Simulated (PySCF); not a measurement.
C$_{3}$H$_{3}$, charge +1, singlet, geometry from GFN2-xTB (a state made from the parent by changing its charge). Base run: PBE0/cc-pVDZ (PySCF).

The PySCF input:
```python
from pyscf import gto, scf, dft

mol = gto.M(
    atom='''
C     1.458544   -0.060430    0.176637
C     0.330577    0.061365   -0.215420
C    -1.073881    0.003498    0.009463
H    -1.445062   -0.768666   -0.684174
H    -1.411847   -0.290028    1.015138
H    -1.434533    1.032095   -0.155048
''',
    basis='cc-pvdz',
    charge=1,
    spin=0,
    verbose=4,
)

mf = dft.RKS(mol)
mf.xc = 'pbe0'
mf.kernel()
mf.analyze()
```

The base run was repeated with changes; each row names its change, and settings that it needs were set with it.

| change | E (Eh) | HOMO (eV) | HOMO-LUMO gap (eV) | outcome |
|---|---|---|---|---|
| base | -115.34953 | -16.31 | 2.24 | converged |
| functional = lc_wpbe | -115.38866 | -19.32 | 7.57 | converged |
| functional = b3lyp | -115.50288 | -16.06 | 1.80 | converged |
| functional = m06 | -115.40698 | -16.36 | 2.57 | converged |
| functional = m06l | -115.49313 | -15.14 | 0.39 | converged |
| functional = lda,vwn | - | - | - | not converged |
| functional = wb97x | -115.45596 | -18.89 | 7.13 | converged |
| functional = scan | -115.44366 | -15.21 | 0.32 | converged |
| functional = x3lyp | -115.44382 | -16.12 | 1.97 | converged |
| functional = bp86 | - | - | - | not converged |
| functional = revpbe | - | - | - | not converged |
| functional = camb3lyp | -115.41941 | -17.80 | 4.92 | converged |
| functional = pbe | - | - | - | not converged |

Total energies compare only within one method and basis.
